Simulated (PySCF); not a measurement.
PySCF input file for H₂O₄P, SMILES P(O)(O)([O])=O (connectivity only; charge and spin as stated), charge -1, multiplicity 1, PBE/def2-SVPD. Geometry: PBE0-D3(BJ)/def2-SVPD. The multiplicity is an assumed one; other spin states were not compared. The isomer is the one that the SMILES or the coordinates give; other isomers of the formula were not compared. One conformer was computed; it need not be the lowest.

```python
import numpy as np
from pyscf import gto, scf, dft, lo
from pyscf.data import radii
from pyscf.prop.polarizability import rks as pol

mol = gto.M(
    atom='''
    O     1.00224123    0.89525694   -0.85279114
    P    -0.00000003    0.00000000   -0.17021221
    O    -1.00224152   -0.89525691   -0.85279083
    O     0.84104876   -0.97890995    0.89482644
    O    -0.84104847    0.97890993    0.89482674
    H     0.32999374   -1.79282705    0.94030666
    H    -0.32999343    1.79282702    0.94030680
    ''',
    basis='def2-SVPD',
    charge=-1,
    spin=0,
    symmetry=True,
    max_memory=1600,
    verbose=4,
)
mf = dft.RKS(mol, xc='pbe').density_fit(auxbasis='def2-universal-jkfit')
mf.grids.level = 3
mf.conv_tol = 1e-10
mf.max_cycle = 100
mf.kernel()
mf.analyze()

dm = mf.make_rdm1()
dma, dmb = (dm[0], dm[1]) if dm.ndim == 3 else (dm / 2, dm / 2)
S, Zs, sl = mol.intor('int1e_ovlp'), mol.atom_charges(), mol.aoslice_by_atom()[:, 2:]
def atom_sum(d, blocks=sl):
    return np.array([d[p0:p1].sum() for p0, p1 in blocks])
pop = {'Mulliken': (atom_sum(np.diag(dma @ S)), atom_sum(np.diag(dmb @ S)))}
for name, c in (('lowdin', lo.orth_ao(mol, 'lowdin', pre_orth_ao=None)), ('meta_lowdin', lo.orth_ao(mol, 'meta_lowdin'))):
    c = S @ c
    pop[name] = (atom_sum(np.diag(c.T @ dma @ c)), atom_sum(np.diag(c.T @ dmb @ c)))
orbo = mf.mo_coeff[:, mf.mo_occ > 0]
c = S @ lo.vec_lowdin(lo.iao.iao(mol, orbo), S)
ref = lo.iao.reference_mol(mol).aoslice_by_atom()[:, 2:]
pop['IAO'] = (atom_sum(np.diag(c.T @ dma @ c), ref), atom_sum(np.diag(c.T @ dmb @ c), ref))
for name, (a, b) in pop.items():
    print(name, 'charges', (Zs - a - b).round(4), 'spin', (a - b).round(4))
PS, RS = (dma + dmb) @ S, (dma - dmb) @ S
mayer = np.array([[(PS[a:b, c:d] * PS[c:d, a:b].T + RS[a:b, c:d] * RS[c:d, a:b].T).sum() for c, d in sl] for a, b in sl])
c = S @ lo.orth_ao(mol, 'lowdin', pre_orth_ao=None)
wa, wb = c.T @ dma @ c, c.T @ dmb @ c
wiberg = np.array([[2 * (wa[a:b, e:f]**2 + wb[a:b, e:f]**2).sum() for e, f in sl] for a, b in sl])
for i in range(mol.natm):
    for j in range(i):
        if max(mayer[i, j], wiberg[i, j]) > 0.1:
            print(f'bond order {mol.atom_symbol(j)}{j + 1}-{mol.atom_symbol(i)}{i + 1}: Mayer {mayer[i, j]:.3f}, Wiberg (Lowdin) {wiberg[i, j]:.3f}')
# multipoles about the centre of nuclear charge
Zn = np.array([gto.charge(mol.atom_pure_symbol(i)) for i in range(mol.natm)])
O = Zn @ mol.atom_coords() / Zn.sum()
R = mol.atom_coords() - O
with mol.with_common_orig(O):
    r, rr = mol.intor('int1e_r'), mol.intor('int1e_rr').reshape(3, 3, mol.nao, mol.nao)
dip = (Zs @ R - np.einsum('xij,ij->x', r, dma + dmb)) * 2.541746473
q2 = np.einsum('a,ax,ay->xy', Zs, R, R) - np.einsum('xyij,ij->xy', rr, dma + dmb)
quad = (1.5 * q2 - 0.5 * np.trace(q2) * np.eye(3)) * 1.3450342
print('dipole / D', dip.round(4), 'traceless quadrupole (Buckingham) / D A', quad.round(4))
# charges fitted to the electrostatic potential on shells of 1.4 to 2.0 van der Waals radii
rv = radii.VDW[Zn]
leb = dft.LebedevGrid.MakeAngularGrid(50)[:, :3]
pts = np.vstack([p for s in (1.4, 1.6, 1.8, 2.0) for i in range(mol.natm) for p in [mol.atom_coord(i) + s * rv[i] * leb]
                 for p in [p[(np.linalg.norm(p[:, None] - mol.atom_coords(), axis=2) >= s * rv - 1e-6).all(1)]]])
A = 1 / np.linalg.norm(pts[:, None] - mol.atom_coords(), axis=2)
V = A @ Zs - np.hstack([np.einsum('gij,ij->g', mol.intor('int1e_grids', grids=p), dma + dmb) for p in np.array_split(pts, 40)])
n = mol.natm
esp = np.linalg.solve(np.block([[A.T @ A, np.ones((n, 1))], [np.ones((1, n)), np.zeros((1, 1))]]), np.r_[A.T @ V, mol.charge])[:n]
print('ESP charges', esp.round(4))
p = pol.Polarizability(mf)
p.max_cycle_cphf = 60
try:
    alpha = p.polarizability()
except RuntimeError as err:
    print('polarisability failed:', err)
```

It prints:

```
PySCF version 2.14.0

[INPUT] verbose = 4
[INPUT] num. atoms = 7
[INPUT] num. electrons = 50
[INPUT] charge = -1
[INPUT] spin (= nelec alpha-beta = 2S) = 0
[INPUT] symmetry True subgroup None
[INPUT] Mole.unit = angstrom
[INPUT] Symbol           X                Y                Z      unit          X                Y                Z       unit  Magmom
[INPUT]  1 O      1.002241230000   0.895256940000  -0.852791140000 AA    1.893961435447   1.691790427716  -1.611541696056 Bohr   0.0
[INPUT]  2 P     -0.000000030000   0.000000000000  -0.170212210000 AA   -0.000000056692   0.000000000000  -0.321654459957 Bohr   0.0
[INPUT]  3 O     -1.002241520000  -0.895256910000  -0.852790830000 AA   -1.893961983468  -1.691790371024  -1.611541110241 Bohr   0.0
[INPUT]  4 O      0.841048760000  -0.978909950000   0.894826440000 AA    1.589351813805  -1.849871706112   1.690976900620 Bohr   0.0
[INPUT]  5 O     -0.841048470000   0.978909930000   0.894826740000 AA   -1.589351265784   1.849871668317   1.690977467537 Bohr   0.0
[INPUT]  6 H      0.329993740000  -1.792827050000   0.940306660000 AA    0.623597791421  -3.387952113212   1.776922060505 Bohr   0.0
[INPUT]  7 H     -0.329993430000   1.792827020000   0.940306800000 AA   -0.623597205606   3.387952056520   1.776922325066 Bohr   0.0

nuclear repulsion = 264.191379919042
point group symmetry = C2
symmetry origin: [-5.39921757e-09  1.92829201e-09 -3.85658394e-10]
symmetry axis x: [ 1.00000000e+00 -1.07161910e-08 -1.33450696e-07]
symmetry axis y: [1.07161911e-08 1.00000000e+00 5.15647062e-10]
symmetry axis z: [ 1.33450696e-07 -5.15648562e-10  1.00000000e+00]
num. orbitals of irrep A = 68
num. orbitals of irrep B = 64
number of shells = 54
number of NR pGTOs = 194
number of NR cGTOs = 132
basis = def2-SVPD
ecp = {}


[settings echo left out]
init E= -643.476811529915
HOMO (B) = -0.391341117834075  LUMO (A) = -0.0586081181253881  gap/eV = 9.05413
cycle= 1 E= -642.42752137162  delta_E= 1.05  |g|= 1.49  |ddm|= 3.59
[...]
MO #41 (B #19), energy= 0.326854233675745 occ= 0
MO #42 (B #20), energy= 0.330050137146281 occ= 0
MO #43 (B #21), energy= 0.348636967576061 occ= 0
MO #44 (A #23), energy= 0.381947373177256 occ= 0
MO #45 (B #22), energy= 0.387220724211079 occ= 0
MO #46 (A #24), energy= 0.414808392249562 occ= 0
MO #47 (A #25), energy= 0.443925426152525 occ= 0
MO #48 (B #23), energy= 0.458653408899409 occ= 0
MO #49 (B #24), energy= 0.461796582267571 occ= 0
MO #50 (B #25), energy= 0.48815435918244 occ= 0
MO #51 (A #26), energy= 0.488179770123784 occ= 0
MO #52 (A #27), energy= 0.49437078002225 occ= 0
MO #53 (A #28), energy= 0.510671528340554 occ= 0
MO #54 (A #29), energy= 0.522898238115736 occ= 0
MO #55 (B #26), energy= 0.535214818466824 occ= 0
MO #56 (B #27), energy= 0.548887806959368 occ= 0
MO #57 (A #30), energy= 0.577257234185391 occ= 0
MO #58 (A #31), energy= 0.604363443896694 occ= 0
MO #59 (B #28), energy= 0.605655114170267 occ= 0
MO #60 (A #32), energy= 0.64223702920842 occ= 0
MO #61 (A #33), energy= 0.658631460908829 occ= 0
MO #62 (A #34), energy= 0.672401869353301 occ= 0
MO #63 (B #29), energy= 0.691970889186363 occ= 0
MO #64 (B #30), energy= 0.711956020109604 occ= 0
MO #65 (A #35), energy= 0.720457603165304 occ= 0
MO #66 (B #31), energy= 0.725436057256233 occ= 0
MO #67 (A #36), energy= 0.73060940172862 occ= 0
MO #68 (B #32), energy= 0.760964151032658 occ= 0
MO #69 (A #37), energy= 0.768267584412142 occ= 0
MO #70 (B #33), energy= 0.78058757629616 occ= 0
MO #71 (A #38), energy= 0.784049910850324 occ= 0
MO #72 (B #34), energy= 0.798892929906547 occ= 0
MO #73 (B #35), energy= 0.808429566572408 occ= 0
MO #74 (A #39), energy= 0.822613862127237 occ= 0
MO #75 (A #40), energy= 0.840420041223146 occ= 0
MO #76 (B #36), energy= 0.844820867426949 occ= 0
MO #77 (A #41), energy= 0.923867340324759 occ= 0
MO #78 (B #37), energy= 0.930520691291658 occ= 0
MO #79 (B #38), energy= 0.950406634458096 occ= 0
MO #80 (A #42), energy= 1.0134375095584 occ= 0
MO #81 (B #39), energy= 1.04671183311547 occ= 0
MO #82 (A #43), energy= 1.0574504168805 occ= 0
MO #83 (B #40), energy= 1.1152789725189 occ= 0
MO #84 (A #44), energy= 1.12486328399828 occ= 0
MO #85 (B #41), energy= 1.17086107573128 occ= 0
MO #86 (A #45), energy= 1.18632878636645 occ= 0
MO #87 (B #42), energy= 1.20792431449645 occ= 0
MO #88 (A #46), energy= 1.22540614432392 occ= 0
MO #89 (B #43), energy= 1.25424306667766 occ= 0
MO #90 (A #47), energy= 1.25946062580356 occ= 0
MO #91 (B #44), energy= 1.44661944705135 occ= 0
MO #92 (B #45), energy= 1.49318410249328 occ= 0
MO #93 (A #48), energy= 1.50412392871703 occ= 0
MO #94 (A #49), energy= 1.55604829312589 occ= 0
MO #95 (B #46), energy= 1.60001309634123 occ= 0
MO #96 (B #47), energy= 1.64415030581421 occ= 0
MO #97 (A #50), energy= 1.68182848378579 occ= 0
MO #98 (B #48), energy= 1.69360596762765 occ= 0
MO #99 (A #51), energy= 1.70437414829989 occ= 0
MO #100 (A #52), energy= 1.72457629662353 occ= 0
MO #101 (A #53), energy= 1.77318448118655 occ= 0
MO #102 (B #49), energy= 1.80980371307813 occ= 0
MO #103 (B #50), energy= 1.89036641682335 occ= 0
MO #104 (A #54), energy= 1.93962549613194 occ= 0
MO #105 (B #51), energy= 1.94761492504406 occ= 0
MO #106 (A #55), energy= 1.9875112069916 occ= 0
MO #107 (A #56), energy= 2.04039482363269 occ= 0
MO #108 (B #52), energy= 2.04434213927234 occ= 0
MO #109 (B #53), energy= 2.17809606653091 occ= 0
MO #110 (A #57), energy= 2.2563411386461 occ= 0
MO #111 (A #58), energy= 2.41441490527774 occ= 0
MO #112 (B #54), energy= 2.41723529231994 occ= 0
MO #113 (B #55), energy= 2.89737034661646 occ= 0
MO #114 (A #59), energy= 2.9669771671915 occ= 0
MO #115 (B #56), energy= 2.97594009209538 occ= 0
MO #116 (A #60), energy= 2.98300008648352 occ= 0
MO #117 (B #57), energy= 2.98404584401303 occ= 0
MO #118 (B #58), energy= 2.98861957907492 occ= 0
MO #119 (A #61), energy= 2.98871682222595 occ= 0
MO #120 (A #62), energy= 3.01043609039055 occ= 0
MO #121 (B #59), energy= 3.01680583082421 occ= 0
MO #122 (A #63), energy= 3.06377765597498 occ= 0
MO #123 (A #64), energy= 3.0927383458071 occ= 0
MO #124 (B #60), energy= 3.1107326892716 occ= 0
MO #125 (A #65), energy= 3.11667942189141 occ= 0
MO #126 (B #61), energy= 3.14052735239894 occ= 0
MO #127 (A #66), energy= 3.20673137179638 occ= 0
MO #128 (B #62), energy= 3.27776359054129 occ= 0
MO #129 (A #67), energy= 3.52001125825973 occ= 0
MO #130 (B #63), energy= 3.58573862157042 occ= 0
MO #131 (B #64), energy= 3.95779344229498 occ= 0
MO #132 (A #68), energy= 3.97546841577019 occ= 0
 ** Mulliken pop on meta-lowdin orthogonal AOs  **
 ** Mulliken pop  **
pop of  0 O 1s            1.99993
pop of  0 O 2s            1.76144
pop of  0 O 3s            0.01083
pop of  0 O 4s            0.00370
pop of  0 O 2px           1.67305
pop of  0 O 2py           1.68911
pop of  0 O 2pz           1.72772
pop of  0 O 3px           0.00683
pop of  0 O 3py           0.00747
pop of  0 O 3pz           0.00799
pop of  0 O 4px           0.00090
pop of  0 O 4py           0.00085
pop of  0 O 4pz           0.00049
pop of  0 O 3dxy          0.00405
pop of  0 O 3dyz          0.00258
pop of  0 O 3dz^2         0.00245
pop of  0 O 3dxz          0.00342
pop of  0 O 3dx2-y2       0.00277
pop of  0 O 4dxy          0.00138
pop of  0 O 4dyz          0.00076
pop of  0 O 4dz^2         0.00047
pop of  0 O 4dxz          0.00099
pop of  0 O 4dx2-y2       0.00039
pop of  1 P 1s            1.99985
pop of  1 P 2s            1.98358
pop of  1 P 3s            0.96408
pop of  1 P 4s            0.01358
pop of  1 P 5s            0.00259
pop of  1 P 2px           1.99978
pop of  1 P 2py           1.99977
pop of  1 P 2pz           1.99977
pop of  1 P 3px           0.71734
pop of  1 P 3py           0.72586
pop of  1 P 3pz           0.73701
pop of  1 P 4px           0.02231
pop of  1 P 4py           0.01478
pop of  1 P 4pz           0.01686
pop of  1 P 3dxy          0.02526
pop of  1 P 3dyz          0.02783
pop of  1 P 3dz^2         0.02975
pop of  1 P 3dxz          0.02470
pop of  1 P 3dx2-y2       0.03505
pop of  1 P 4dxy          0.00417
pop of  1 P 4dyz          0.00496
pop of  1 P 4dz^2         0.00121
pop of  1 P 4dxz          0.00340
pop of  1 P 4dx2-y2       0.00305
pop of  2 O 1s            1.99993
pop of  2 O 2s            1.76144
pop of  2 O 3s            0.01083
pop of  2 O 4s            0.00370
pop of  2 O 2px           1.67305
pop of  2 O 2py           1.68911
pop of  2 O 2pz           1.72772
pop of  2 O 3px           0.00683
pop of  2 O 3py           0.00747
pop of  2 O 3pz           0.00799
pop of  2 O 4px           0.00090
pop of  2 O 4py           0.00085
pop of  2 O 4pz           0.00049
pop of  2 O 3dxy          0.00405
pop of  2 O 3dyz          0.00258
pop of  2 O 3dz^2         0.00245
pop of  2 O 3dxz          0.00342
pop of  2 O 3dx2-y2       0.00277
pop of  2 O 4dxy          0.00138
pop of  2 O 4dyz          0.00076
pop of  2 O 4dz^2         0.00047
pop of  2 O 4dxz          0.00099
pop of  2 O 4dx2-y2       0.00039
pop of  3 O 1s            1.99992
pop of  3 O 2s            1.67556
pop of  3 O 3s            0.00675
pop of  3 O 4s            0.00404
pop of  3 O 2px           1.75531
pop of  3 O 2py           1.45826
pop of  3 O 2pz           1.79049
pop of  3 O 3px           0.00516
pop of  3 O 3py           0.00668
pop of  3 O 3pz           0.00688
pop of  3 O 4px           0.00096
pop of  3 O 4py           0.00076
pop of  3 O 4pz           0.00109
pop of  3 O 3dxy          0.00308
pop of  3 O 3dyz          0.00194
pop of  3 O 3dz^2         0.00191
pop of  3 O 3dxz          0.00356
pop of  3 O 3dx2-y2       0.00215
pop of  3 O 4dxy          0.00128
pop of  3 O 4dyz          0.00180
pop of  3 O 4dz^2         0.00080
pop of  3 O 4dxz          0.00189
pop of  3 O 4dx2-y2       0.00170
pop of  4 O 1s            1.99992
pop of  4 O 2s            1.67556
pop of  4 O 3s            0.00675
pop of  4 O 4s            0.00404
pop of  4 O 2px           1.75531
pop of  4 O 2py           1.45826
pop of  4 O 2pz           1.79049
pop of  4 O 3px           0.00516
pop of  4 O 3py           0.00668
pop of  4 O 3pz           0.00688
pop of  4 O 4px           0.00096
pop of  4 O 4py           0.00076
pop of  4 O 4pz           0.00109
pop of  4 O 3dxy          0.00308
pop of  4 O 3dyz          0.00194
pop of  4 O 3dz^2         0.00191
pop of  4 O 3dxz          0.00356
pop of  4 O 3dx2-y2       0.00215
pop of  4 O 4dxy          0.00128
pop of  4 O 4dyz          0.00180
pop of  4 O 4dz^2         0.00080
pop of  4 O 4dxz          0.00189
pop of  4 O 4dx2-y2       0.00170
pop of  5 H 1s            0.65121
pop of  5 H 2s            0.01459
pop of  5 H 2px           0.00383
pop of  5 H 2py           0.00247
pop of  5 H 2pz           0.00435
pop of  5 H 3px           0.00152
pop of  5 H 3py           0.00089
pop of  5 H 3pz           0.00132
pop of  6 H 1s            0.65121
pop of  6 H 2s            0.01459
pop of  6 H 2px           0.00383
pop of  6 H 2py           0.00247
pop of  6 H 2pz           0.00435
pop of  6 H 3px           0.00152
pop of  6 H 3py           0.00089
pop of  6 H 3pz           0.00132
 [note: PySCF takes these on meta-Lowdin orbitals]
 ** Mulliken atomic charges  **
charge of    0O =     -0.90958
charge of    1P =      1.64345
charge of    2O =     -0.90958
charge of    3O =     -0.73197
charge of    4O =     -0.73197
charge of    5H =      0.31982
charge of    6H =      0.31982

WARN: System has nonzero charge -1; the dipole moment is origin-dependent.
Location of origin: [0. 0. 0.]

Dipole moment(X, Y, Z, Debye):  0.00000, -0.00000,  2.80944
Mulliken charges [-0.8467  1.3788 -0.8467 -0.5087 -0.5087  0.1661  0.1661] spin [0. 0. 0. 0. 0. 0. 0.]
lowdin charges [-0.5709  0.8147 -0.5709 -0.2409 -0.2409 -0.0956 -0.0956] spin [0. 0. 0. 0. 0. 0. 0.]
meta_lowdin charges [-0.9096  1.6435 -0.9096 -0.732  -0.732   0.3198  0.3198] spin [0. 0. 0. 0. 0. 0. 0.]
IAO charges [-0.9806  1.8533 -0.9806 -0.7976 -0.7976  0.3516  0.3516] spin [0. 0. 0. 0. 0. 0. 0.]
bond order O1-P2: Mayer 1.469, Wiberg (Lowdin) 2.049
bond order O1-O3: Mayer 0.124, Wiberg (Lowdin) 0.307
bond order P2-O3: Mayer 1.469, Wiberg (Lowdin) 2.049
bond order O1-O4: Mayer 0.009, Wiberg (Lowdin) 0.295
bond order P2-O4: Mayer 0.801, Wiberg (Lowdin) 1.204
bond order O3-O4: Mayer 0.013, Wiberg (Lowdin) 0.331
bond order O1-O5: Mayer 0.013, Wiberg (Lowdin) 0.331
bond order P2-O5: Mayer 0.801, Wiberg (Lowdin) 1.204
bond order O3-O5: Mayer 0.009, Wiberg (Lowdin) 0.295
bond order O4-O5: Mayer -0.058, Wiberg (Lowdin) 0.243
bond order P2-H6: Mayer 0.086, Wiberg (Lowdin) 0.152
bond order O4-H6: Mayer 0.937, Wiberg (Lowdin) 1.395
bond order P2-H7: Mayer 0.086, Wiberg (Lowdin) 0.152
bond order O5-H7: Mayer 0.937, Wiberg (Lowdin) 1.395
dipole / D [ 0.     -0.      2.8094] traceless quadrupole (Buckingham) / D A [[-7.1312 -4.1864  0.    ]
 [-4.1864  8.7447  0.    ]
 [ 0.      0.     -1.6136]]
ESP charges [-0.7917  1.2479 -0.7917 -0.71   -0.71    0.3777  0.3777]
Isotropic polarizability 49.7345398849
Polarizability anisotropy 3.8052372084
```

The calculation finished and met its thresholds. The printed polarisability anisotropy is formed from the diagonal elements only (48.46, 52.27 and 48.47 bohr³); the tensor also has an xy element of 1.52 bohr³ in this frame, so the rotationally invariant anisotropy is larger. The HOMO, LUMO and gap printed before cycle 1 belong to the initial guess; the converged HOMO and LUMO lie at -0.041 and 0.131 hartree.

Cost: roughly 22 core-seconds.
